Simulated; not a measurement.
Someone proposes this structure and relaxes it. C4H5Si (intended: SMILES C1=C[SiH]C=C1), positions of C2 and Si3 exchanged.

```xyz
10

C     -0.3654    -1.1487    -0.0327
C      1.2156     0.9052    -0.1219
Si     0.9710    -0.9076    -0.2321
C     -0.5626     1.2122     0.1833
C     -1.1899    -0.0075     0.1916
H     -0.7860    -2.1417    -0.0484
H      1.6832    -1.6954    -0.4048
H      2.3761     1.7658    -0.2283
H     -1.0901     2.1367     0.3405
H     -2.2517    -0.1190     0.3527
```
Charge 0, spin multiplicity 2.

Method: PBE0/def2-TZVP, unrestricted as run.

After 15 energy evaluations the energy has fallen by 239.4 kcal/mol and it is the intended molecule with like atoms exchanged. Against the start: Newly counted as bonds: C2–C4 (1.83 → 1.36 Å), C2–H8 (1.45 → 1.08 Å). The end point (Cs): minimum.

Final geometry:
Bonds (Å): C1–Si3 1.810, C1–C5 1.362, C1–H6 1.080, C2–Si3 1.810, C2–C4 1.362, C2–H8 1.080, Si3–H7 1.479, C4–C5 1.459, C4–H9 1.086, C5–H10 1.086; angles (°): Si3–C1–C5 104.1, Si3–C1–H6 132.3, C5–C1–H6 123.5, Si3–C2–C4 104.1, Si3–C2–H8 132.3, C4–C2–H8 123.5, C1–Si3–C2 96.9, C1–Si3–H7 128.7, C2–Si3–H7 128.7, C2–C4–C5 117.3, C2–C4–H9 122.9, C5–C4–H9 119.8, C1–C5–C4 117.3, C1–C5–H10 122.9, C4–C5–H10 119.8.

At the end point <S²> = 0.76. Bonds are judged by distance (1.2 times the sum of covalent radii, 1.32 for bridging hydrogen, 1.5 where pieces are held stiffly; atoms across a flat four-ring of two O, N, S or halogen bridges, and doubly bridged s-block atoms, are not joined).
